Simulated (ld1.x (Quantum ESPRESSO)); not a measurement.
## Building the TM semilocal potential for Po (Z = 84) (PBE, scalar-relativistic).

ld1.x (Quantum ESPRESSO) 7.5 was run on this input:

```
&input
   title='Po', zed=84., rel=1, dft='PBE', iswitch=3,
   config='[Xe] 4f14 5d10 6s2 6p3.75',
   nld=3, rlderiv=2.20, eminld=-5.0, emaxld=5.0, deld=0.02
 /
 &inputp
   pseudotype=1, tm=.true., lloc=1,
   nlcc=.true., rcore=1.30,
   file_pseudopw='Po.pp', file_wfcaegen='ae.wfc', file_wfcncgen='nc.wfc'
 /
3
6S  1  0   2.00   0.00  1.75  1.75  0.0
5D  3  2  10.00   0.00  1.80  1.80  0.0
6P  2  1   3.75   0.00  2.00  2.00  0.0
 &test
   configts(1)='5d10 6s2 6p3.75'
 /
```

Command:

```bash
ld1.x < Po.in > Po.out
```

Resulting log (shortened: banner, matrices, multipoles, cross overlaps and the repeated all-electron block are left out):

```
Program LD1 v.7.5
     --------------------------- All-electron run ----------------------------

     Po
     scalar relativistic calculation

     atomic number is 84.00
     dft =PBE   lsd =0 sic =0 latt =0  beta=0.20 tr2=1.0E-14
     Exchange-correlation= PBE
                           (   1   4   3   4   0   0   0)
     mesh =1283 r(mesh) =  98.90732 a.u. xmin = -7.00 dx = 0.01250
     1 Ry =  13.60569312 eV, c = 137.03599908

     n l     nl                  e(Ry)          e(Ha)          e(eV)
     1 0     1S 1( 2.00)     -6856.8778     -3428.4389    -93292.5750
     2 0     2S 1( 2.00)     -1237.6427      -618.8213    -16838.9867
     2 1     2P 1( 6.00)     -1055.3815      -527.6907    -14359.1962
     3 0     3S 1( 2.00)      -300.4889      -150.2445     -4088.3601
     3 1     3P 1( 6.00)      -248.6197      -124.3099     -3382.6434
     4 0     4S 1( 2.00)       -70.0002       -35.0001      -952.4017
     4 1     4P 1( 6.00)       -53.0151       -26.5076      -721.3075
     3 2     3D 1(10.00)      -197.4285       -98.7143     -2686.1518
     5 0     5S 1( 2.00)       -12.7828        -6.3914      -173.9193
     5 1     5P 1( 6.00)        -7.9524        -3.9762      -108.1983
     4 2     4D 1(10.00)       -33.8787       -16.9394      -460.9438
     4 3     4F 1(14.00)       -12.8729        -6.4365      -175.1450
     5 2     5D 1(10.00)        -2.5897        -1.2948       -35.2341
     6 0     6S 1( 2.00)        -1.3835        -0.6918       -18.8241
     6 1     6P 1( 3.75)        -0.5412        -0.2706        -7.3635

     final scf error:  3.3E-15 reached in  26 iterations

     Etot =  -44385.320112 Ry,  -22192.660056 Ha, -603893.044606 eV

     Ekin =   50552.756782 Ry,   25276.378391 Ha,  687805.295300 eV
     Encl = -111097.456915 Ry,  -55548.728458 Ha,-1511557.905534 eV
     Eh   =   16964.859854 Ry,    8482.429927 Ha,  230818.677045 eV
     Exc  =    -805.479832 Ry,    -402.739916 Ha,  -10959.111417 eV

     normalization and overlap integrals

     s(1S/1S) =  1.000000  <r> =   0.0155  <r2> =    0.0003  r(max) =   0.0095
     s(2S/2S) =  1.000000  <r> =   0.0654  <r2> =    0.0051  r(max) =   0.0554
     s(2P/2P) =  1.000000  <r> =   0.0597  <r2> =    0.0044  r(max) =   0.0465
     s(3S/3S) =  1.000000  <r> =   0.1687  <r2> =    0.0326  r(max) =   0.1563
     s(3P/3P) =  1.000000  <r> =   0.1711  <r2> =    0.0340  r(max) =   0.1563
     s(4S/4S) =  1.000000  <r> =   0.3700  <r2> =    0.1544  r(max) =   0.3479
     s(4P/4P) =  1.000000  <r> =   0.3954  <r2> =    0.1775  r(max) =   0.3703
     s(3D/3D) =  1.000000  <r> =   0.1551  <r2> =    0.0281  r(max) =   0.1280
     s(5S/5S) =  1.000000  <r> =   0.8092  <r2> =    0.7329  r(max) =   0.7552
     s(5P/5P) =  1.000000  <r> =   0.9208  <r2> =    0.9545  r(max) =   0.8346
     s(4D/4D) =  1.000000  <r> =   0.4143  <r2> =    0.1979  r(max) =   0.3750
     s(4F/4F) =  1.000000  <r> =   0.4290  <r2> =    0.2190  r(max) =   0.3351
     s(5D/5D) =  1.000000  <r> =   1.1742  <r2> =    1.5893  r(max) =   0.9942
     s(6S/6S) =  1.000000  <r> =   2.0459  <r2> =    4.7239  r(max) =   1.7890
     s(6P/6P) =  1.000000  <r> =   2.7662  <r2> =    8.7896  r(max) =   2.2972

     ------------------------ End of All-electron run ------------------------

     --------------------- Generating NC pseudopotential ---------------------

      Generating local pot.: lloc=1, matching radius rcloc =   2.0000

      Computing core charge for nlcc:

       r > 1.31 : true rho core
       r < 1.31 : rho core = a sin(br)/r    a=   6.60  b=   2.09

      Integrated core pseudo-charge :   5.13

      Wfc   6S  rcut= 1.767  Using Troullier-Martins method

      Wfc   5D  rcut= 1.812  Using Troullier-Martins method

     ------------------- End of pseudopotential generation -------------------

     Computing logarithmic derivative in   2.19889
     Computing logarithmic derivative in   2.19889
     Computing the partial wave expansion
     R is outside the sphere for l=    0 j= 0.00
       no projector for channel:   1
     R is outside the sphere for l=    2 j= 0.00

     ---------------------- Testing the pseudopotential ----------------------

     Po
     scalar relativistic calculation

     atomic number is 84.00   valence charge is 16.00
     dft =PBE   lsd =0 sic =0 latt =0  beta=0.20 tr2=1.0E-14
     mesh =1283 r(mesh) =  98.90732 xmin = -7.00 dx = 0.01250

     n l     nl             e AE (Ry)        e PS (Ry)    De AE-PS (Ry)
     3 2     5D   1(10.00)       -2.58966       -2.58966        0.00000
     1 0     6S   1( 2.00)       -1.38355       -1.38356        0.00001
     2 1     6P   1( 3.75)       -0.54121       -0.54120       -0.00000

     eps = 4.0E-15  iter = 11

     Etot =  -44385.320112 Ry,  -22192.660056 Ha, -603893.044606 eV
     Etotps =  -172.689369 Ry,     -86.344684 Ha,   -2349.558556 eV

     Ekin =      87.797888 Ry,      43.898944 Ha,    1194.551124 eV
     Encl =    -272.357890 Ry,    -136.178945 Ha,   -3705.617867 eV
     Ehrt =     139.038512 Ry,      69.519256 Ha,    1891.715331 eV
     Ecxc =     -28.076400 Ry,     -14.038200 Ha,    -381.998881 eV
     (Ecc =      -6.604390 Ry,      -3.302195 Ha,     -89.857303 eV)
     Epseu=     -99.091480 Ry,     -49.545740 Ha,   -1348.208263 eV

     ---------------------- End of pseudopotential test ----------------------
```

Generation and configuration tests took about 1.3 s on one core of a shared server CPU.
